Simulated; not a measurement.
The radium ion Ra9+, configuration [Xe] 4f14 5d10 6s1.

Calculated with a radial shooting solver on a logarithmic mesh with Libxc functionals: non-relativistic Kohn-Sham, LB94 model potential, spin-polarised, spherical densities, point nucleus; open shells are filled with parallel spins first (spin-orbit coupling, left out, can overturn this in heavy ions); relativity is left out, which matters for an element this heavy.

Energy parts (hartree):
part                   energy
kinetic            23117.6623
electron-nucleus  -54516.8385
Hartree             8721.2381
(The LB94 potential has no energy functional, so no total or exchange-correlation energy is given.)

Orbitals (lengths in bohr, moments of r in powers of bohr; r(90%) holds 90 % of the orbital's charge):
orbital  occ.  eigenvalue (hartree)  r(90%)
1s up       1             -3377.484  0.0305
1s down     1             -3377.481  0.0305
2s up       1             -583.8384   0.110
2s down     1             -583.8366   0.110
2p up       3             -564.3276  0.0979
2p down     3             -564.3262  0.0979
3s up       1             -147.9465   0.262
3s down     1             -147.9450   0.262
3p up       3             -138.4258   0.254
3p down     3             -138.4244   0.254
3d up       5             -120.5768   0.228
3d down     5             -120.5755   0.228
4s up       1             -39.30403   0.552
4s down     1             -39.30271   0.552
4p up       3             -34.97994   0.559
4p down     3             -34.97874   0.559
4d up       5             -26.93316   0.571
4d down     5             -26.93205   0.571
4f up       7             -15.87072   0.588
4f down     7             -15.86954   0.588
5s up       1             -11.50857    1.15
5s down     1             -11.50830    1.15
5p up       3              -9.90271    1.22
5p down     3              -9.90535    1.22
5d up       5              -7.13739    1.40
5d down     5              -7.14876    1.40
6s up       1              -4.90932    2.26
6s down     0              -4.95780    2.26

The highest occupied level is 6s up at -133.59 eV. The configuration is held as typed, so some empty levels lie below it. Spin moment in Bohr magnetons: 1. The electron density at the nucleus is 4.912e+05 e/bohr^3. Summed over all electrons, <r^2> = 25.88 bohr^2, which gives a Langevin (diamagnetic) susceptibility term of -20.5 x 10^-6 cm^3/mol. For comparison, the ionisation energy in NIST's Atomic Spectra Database is 140 eV (theoretical). In exact Kohn-Sham theory the highest level is minus the ionisation energy, but local and semilocal functionals leave it too shallow, through self-interaction and a potential that decays too fast; potentials with the right tail come closer. The spin density at the nucleus is 94.12 e/bohr^3 (1s 0.29, 2s 0.04, 3s 0.04, 4s 0.14, 5s 0.85, 6s 92.77).

Cost: the calculation behind this took 0.38 s on one thread (processor not recorded).
